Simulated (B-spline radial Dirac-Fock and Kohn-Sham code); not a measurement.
Run log: Ac

ΔSCF core binding energies without Breit or QED terms, calculated with an atomic code on a B-spline grid. Keys: rel is the Hamiltonian (dirac, or spin-free x2c and nr, where L3 and M5 stand for the whole 2p and 3d shells), method is hf or an exchange,correlation pair (spin-unpolarised, also for the hole states), nuc the nuclear model, radius_factor scales its radius, rmax is the box in bohr, h the logarithmic mesh step, order the B-spline order, points the quadrature points per cell, c_factor scales the speed of light, and damp, ndamp, maxit and tol steer the iteration. The run stops when the commutator error falls below 10·tol·max(1, Z/10), or the numerical noise floor, and the energy has settled to about 1e-8 Ha; the virial ratio is −V/T.

Input (task.json):

```json
{"items": [{"Z": 89, "q": 0, "cfg": [[1, 0, 2], [2, 0, 2], [2, 1, 6], [3, 0, 2], [3, 1, 6], [3, 2, 10], [4, 0, 2], [4, 1, 6], [4, 2, 10], [4, 3, 14], [5, 0, 2], [5, 1, 6], [5, 2, 10], [6, 0, 2], [6, 1, 6], [6, 2, 1], [7, 0, 2]], "A": 227, "rrms": 5.6697, "do": "settings", "holes": ["K", "L3", "M5"],
  "settings": [{"rel": "nr", "method": "hf", "nuc": "fermi", "radius_factor": 1.0, "rmax": 45.0, "h": 0.3, "order": 8, "points": 10, "c_factor": 1.0, "maxit": 60, "damp": 0.5, "ndamp": 3, "tol": 1e-08}]}]}
```

Command: `python xray2_run.py task.json out`

Ground-state iterations:

```
iter   energy (Ha)        error
   1   -23717.72067066  3.86e+00
   2   -23720.66514201  3.79e-01
   3   -23722.11885786  5.90e-02
   4   -23722.18290824  1.77e-02
   5   -23722.19044205  5.83e-03
   6   -23722.19154147  2.07e-03
   7   -23722.19172459  8.20e-04
   8   -23722.19176152  1.56e-04
   9   -23722.19176281  4.68e-05
  10   -23722.19176299  8.69e-06
  11   -23722.19176300  9.19e-07
  12   -23722.19176300  1.02e-07
```

The ground state converged in 12 iterations, with total energy -23722.19176 Ha, virial ratio 2.00000 and highest orbital energy -4.38 eV. ΔSCF binding energies: K (1s) 94327.4 eV, L3 (2p3/2) 15787.7 eV, M5 (3d5/2) 3326.5 eV.
